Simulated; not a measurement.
Reactions of Al$_{2}$FH$_{7}$Si$_{2}$, SMILES `[F][AlH][SiH2][SiH2][AlH2]`.

Gas-phase electronic energies from the program, PBE0-D4/def2-TZVP geometries. CCSD(T)/CBS adds triple-zeta CCSD(T) − MP2 to the extrapolated MP2 energy (def2 sets, frozen cores). This one scheme is used for every species. For Ga outer-core shells are correlated without core-valence functions, which leaves a few kJ/mol of doubt a bond. Scalar relativity is left out up to krypton. Each species was taken in one conformer, which may not be the lowest. Close contacts that the SMILES don't draw, and that count in the energies: Al···F 1.96 Å in `[F][AlH][SiH2][SiH2][AlH2]`; Cl···Al 2.53 Å in `[AlH2][SiH2][SiH2]Cl`.

```json
{"reaction": "`[F][AlH][SiH2][SiH2][AlH2]` + `C=O` → `O=C[SiH2][SiH2][AlH2]` + `[F][AlH2]`", "CCSD/CBS(def2) (kJ/mol)": "87", "CCSD(T)/CBS(def2) (kJ/mol)": "89"}
{"reaction": "`[F][AlH][SiH2][SiH2][AlH2]` + `[GaH3]` → `[AlH2][SiH2][SiH2][GaH2]` + `[F][AlH2]`", "CCSD/CBS(def2) (kJ/mol)": "36", "CCSD(T)/CBS(def2) (kJ/mol)": "38"}
{"reaction": "`[F][AlH][SiH2][SiH2][AlH2]` + `C=C` → `C=[CH][AlH][F]` + `[AlH2][SiH2][SiH3]`", "CCSD/CBS(def2) (kJ/mol)": "55", "CCSD(T)/CBS(def2) (kJ/mol)": "59"}
{"reaction": "`[F][AlH][SiH2][SiH2][AlH2]` + `O=CF` → `O=C[SiH2][SiH2][AlH2]` + `[F][AlH][F]`", "CCSD/CBS(def2) (kJ/mol)": "-102", "CCSD(T)/CBS(def2) (kJ/mol)": "-97"}
{"reaction": "`[F][AlH][SiH2][SiH2][AlH2]` + HCl → `[AlH2][SiH2][SiH2]Cl` + `[F][AlH2]`", "CCSD/CBS(def2) (kJ/mol)": "-44", "CCSD(T)/CBS(def2) (kJ/mol)": "-42"}
```

Largest T1 diagnostic: 0.016, for `O=C[SiH2][SiH2][AlH2]`.

Wall times of runs on species here (2 to 12 atoms): PBE0-D4/def2-TZVP relaxation (13 runs), 0.65 s to 3.2 min each; PBE0-D4/def2-TZVP vibrational analysis (12 runs), 1.5 s to 3.9 min each. They ran on 2 to 4 threads of various AMD EPYC, Arm Neoverse and Intel Xeon processors (where recorded). Some hosts were shared, so the times are rough. The program was a development build.
